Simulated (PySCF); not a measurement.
# Calculated NMR data

Method: NMR shieldings at PBE0/pcSseg-1/GIAO, structure optimised with GFN2-xTB, in PySCF (one conformer, equivalent nuclei averaged, relativity neglected, in vacuum).

References, each an isolated molecule treated in the same way: 1H and 13C vs TMS. Where no couplings were computed, multiplicities follow the n + 1 count of equivalent neighbours, and m marks all less simple cases (inequivalent or close neighbours, rings, F or P nearby). Shifts are as computed. Against solution values, carbons near 30 ppm lie about +3 ppm off and those near 130 ppm about +5 ppm. Of 1309 compounds with measured shifts, 239 miss one by over three times the rms of a fit or turn the order of signals round; such compounds aren't used in these exercises. OH and NH positions are gas-phase values without hydrogen bonding to other molecules.

**1.** `CC1=C[C@@H](C)[SiH2]NC1`, C₆H₁₃NSi. 1H NMR (500 MHz, computed): δ 5.71 (d, 1H), 4.63 (m, 1H), 4.56 (m, 1H), 3.94 (m, 1H), 3.80 (m, 1H), 1.93 (m, 1H), 1.75 (s, 3H), 1.12 (d, 3H), 0.18 (br s, 1H). 13C{1H} NMR (computed): δ 138.6 (C), 135.7 (CH), 50.7 (CH2), 26.5 (CH3), 17.8 (CH3), 17.6 (CH).

**2.** `InChI=1S/C6H13NSi/c1-5-3-7-6(2)8-4-5/h4,6-7H,3,8H2,1-2H3/t6-/m0/s1`. 1H NMR (500 MHz, computed): δ 5.82 (m, 1H), 4.14 (m, 1H), 3.97 (m, 1H), 3.45 (m, 1H), 3.35 (m, 1H), 2.31 (m, 1H), 1.89 (s, 3H), 1.35 (d, 3H), -0.05 (br s, 1H). 13C{1H} NMR (computed): δ 170.4 (C), 118.5 (CH), 57.7 (CH2), 41.9 (CH), 29.2 (CH3), 22.8 (CH3).

**3.** `O=C/C(=N\[SiH2]OC)C`, C₄H₉NO₂Si. 1H NMR (500 MHz, computed): δ 9.26 (s, 1H), 5.00 (s, 2H), 4.06 (s, 3H), 2.65 (s, 3H). 13C{1H} NMR (computed): δ 187.1, 173.6, 52.1, 29.5.

Time and hardware: 3 timed runs behind this (PBE0/pcSseg-1 NMR shielding; inputs of 17 to 21 atoms) needed 73 to 75 s of wall time each, on one thread of Arm Neoverse N1. The hosts were shared, so the times are rough.
